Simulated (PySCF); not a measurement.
Isomers of C6H9OPS.

All values: PBE0/pcSseg-1 (PySCF) at GFN2-xTB geometries, gas phase, one conformer each.

(1) Rank by LUMO energy, highest first.
A. `[CH3:1][CH2:2][P@@H:3](=[O:4])[c:5]1[cH:6][cH:7][cH:8][s:9]1` with C1–C2–P3–O4 59°, C2–P3–C5–C6 -127°
B. `[OH:1][CH2:2][P:3]1(=[S:4])[CH:5]=[CH:6][CH2:7][CH:8]=[CH:9]1` with H–O1–C2–P3 47°, O1–C2–P3–S4 -49°
C. `[CH:1]#[C:2][P:3]1(=[S:4])[CH2:5][CH2:6][O:7][CH2:8][CH2:9]1` with C2–P3–C5–C6 61°, P3–C5–C6–O7 59°, C5–C6–O7–C8 -70°, C6–O7–C8–C9 70°

(2) Rank by the lowest IAO charge on any atom, highest value first.
A. `[OH:1][CH2:2][P:3]1(=[S:4])[CH:5]=[CH:6][CH2:7][CH:8]=[CH:9]1` with H–O1–C2–P3 47°, O1–C2–P3–S4 -49°
B. `[CH3:1][CH2:2][c:3]1[o:4][cH:5][c:6]([S:7][CH3:8])[p:9]1` with C1–C2–C3–O4 -81°, C5–C6–S7–C8 179°
C. `[CH3:1][P:2]([CH3:3])(=[O:4])[c:5]1[cH:6][cH:7][cH:8][s:9]1` with C1–P2–C5–C6 -124°
D. `[CH3:1][CH2:2][c:3]1[p:4][cH:5][s:6][c:7]1[O:8][CH3:9]` with C1–C2–C3–P4 -89°, S6–C7–O8–C9 -1°

(3) Rank by dipole moment, highest first.
A. `[CH:1]#[C:2][P:3]1(=[S:4])[CH2:5][CH2:6][O:7][CH2:8][CH2:9]1` with C2–P3–C5–C6 61°, P3–C5–C6–O7 59°, C5–C6–O7–C8 -70°, C6–O7–C8–C9 70°
B. `[CH3:1][CH2:2][P@@H:3](=[O:4])[c:5]1[cH:6][cH:7][cH:8][s:9]1` with C1–C2–P3–O4 59°, C2–P3–C5–C6 -127°
C. `[CH3:1][CH2:2][c:3]1[o:4][cH:5][c:6]([S:7][CH3:8])[p:9]1` with C1–C2–C3–O4 -81°, C5–C6–S7–C8 179°
D. `[CH3:1][CH2:2][c:3]1[p:4][cH:5][s:6][c:7]1[O:8][CH3:9]` with C1–C2–C3–P4 -89°, S6–C7–O8–C9 -1°
E. `[CH3:1][C:2]#[C:3][P@H:4](=[S:5])[CH2:6][C:7]([CH3:8])=[O:9]` with C3–P4–C6–C7 -164°, P4–C6–C7–C8 -105°
F. `[OH:1][CH2:2][P:3]1(=[S:4])[CH:5]=[CH:6][CH2:7][CH:8]=[CH:9]1` with H–O1–C2–P3 47°, O1–C2–P3–S4 -49°

## Answers

(1) C (-0.60 eV), B (-0.93 eV), A (-1.16 eV).

(2) B (-0.504 e), D (-0.592 e), A (-0.620 e), C (-0.927 e).

(3) F (5.51 D), E (5.08 D), A (4.14 D), B (3.59 D), D (2.63 D), C (1.02 D).

All values together:

```
              SMILES  μ (D)  HOMO (eV)  LUMO (eV)  lowest IAO charge (e)  highest IAO charge (e)  lowest Hirshfeld charge (e)  highest Hirshfeld charge (e)
    CP(C)(=O)c1cccs1   3.62      -7.28      -1.05             -0.927 (O)              +1.560 (P)                   -0.406 (O)                    +0.429 (P)
         CCc1pcsc1OC   2.63      -6.30      -1.09             -0.592 (C)              +0.344 (P)                   -0.161 (C)                    +0.102 (S)
 CC[P@@H](=O)c1cccs1   3.59      -7.33      -1.16             -0.922 (O)              +1.437 (P)                   -0.395 (O)                    +0.400 (P)
       CCc1occ(SC)p1   1.02      -6.00      -0.82             -0.504 (C)              +0.217 (P)                   -0.120 (C)                    +0.061 (H)
CC#C[P@H](=S)CC(C)=O   5.08      -6.79      -1.08             -0.578 (S)              +1.011 (P)                   -0.298 (S)                    +0.332 (P)
     C#CP1(=S)CCOCC1   4.14      -6.59      -0.60             -0.581 (S)              +1.116 (P)                   -0.319 (S)                    +0.350 (P)
    OCP1(=S)C=CCC=C1   5.51      -6.53      -0.93             -0.620 (S)              +1.075 (P)                   -0.327 (S)                    +0.324 (P)
```

Conformers: `[CH3:1][P:2]([CH3:3])(=[O:4])[c:5]1[cH:6][cH:7][cH:8][s:9]1` with C1–P2–C5–C6 -124°; `[CH3:1][CH2:2][c:3]1[p:4][cH:5][s:6][c:7]1[O:8][CH3:9]` with C1–C2–C3–P4 -89°, S6–C7–O8–C9 -1°; `[CH3:1][CH2:2][P@@H:3](=[O:4])[c:5]1[cH:6][cH:7][cH:8][s:9]1` with C1–C2–P3–O4 59°, C2–P3–C5–C6 -127°; `[CH3:1][CH2:2][c:3]1[o:4][cH:5][c:6]([S:7][CH3:8])[p:9]1` with C1–C2–C3–O4 -81°, C5–C6–S7–C8 179°; `[CH3:1][C:2]#[C:3][P@H:4](=[S:5])[CH2:6][C:7]([CH3:8])=[O:9]` with C3–P4–C6–C7 -164°, P4–C6–C7–C8 -105°; `[CH:1]#[C:2][P:3]1(=[S:4])[CH2:5][CH2:6][O:7][CH2:8][CH2:9]1` with C2–P3–C5–C6 61°, P3–C5–C6–O7 59°, C5–C6–O7–C8 -70°, C6–O7–C8–C9 70°; `[OH:1][CH2:2][P:3]1(=[S:4])[CH:5]=[CH:6][CH2:7][CH:8]=[CH:9]1` with H–O1–C2–P3 47°, O1–C2–P3–S4 -49°.

Run times: 7 timed runs behind this (PBE0/pcSseg-1 NMR shielding; inputs of 18 atoms) took 38 s to 2.5 min of wall time each (median 1.9 min), on one thread of Arm Neoverse V1 (where recorded). Some hosts were shared with other jobs, which can slow a run.
